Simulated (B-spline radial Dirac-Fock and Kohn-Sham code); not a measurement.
# Compton profile of Db⁸⁶⁺

System: Db⁸⁶⁺, [Ar] 3d1 (predicted ground configuration).

Method: the impulse approximation on Dirac-Fock orbitals of the configuration average with a finite nucleus. Computed with an atomic code on a B-spline grid. pz is in atomic units of momentum; subshell profiles are per electron, for a selection of subshells; open shells are spread over both j values by their weights.

| pz | J total | J 2s1/2 | J 3p3/2 | J 3d3/2 | J 3d5/2 |
| --- | --- | --- | --- | --- | --- |
| 7 | 0.3557 | 0.0194 | 0.0275 | 0.0187 | 0.0195 |
| 10 | 0.3097 | 0.0176 | 0.0235 | 0.0185 | 0.0191 |
| 15 | 0.2237 | 0.0139 | 0.0138 | 0.0167 | 0.0171 |
| 20 | 0.1561 | 0.0101 | 0.00595 | 0.0132 | 0.0132 |
| 30 | 0.08891 | 0.00434 | 0.00163 | 0.00582 | 0.00538 |
| 40 | 0.05693 | 0.00159 | 0.00151 | 0.00203 | 0.00173 |
| 60 | 0.02406 | 0.000510 | 0.000668 | 0.000238 | 0.000173 |
| 100 | 0.006655 | 0.000406 | 6.82e-05 | 7.84e-06 | 4.16e-06 |

Question: What is the peak value J(0), and which subshell contributes most to it?

Answer: J(0) = 0.4030. The 3p3/2 subshell gives the largest part, 29 %.

Mean momentum ⟨p⟩ by subshell (a.u.): 1s1/2 148, 2s1/2 52.8, 2p1/2 67.4, 2p3/2 48.9, 3s1/2 26.9, 3p1/2 31.7, 3p3/2 26.3, 3d3/2 31.3, 3d5/2 29.9.
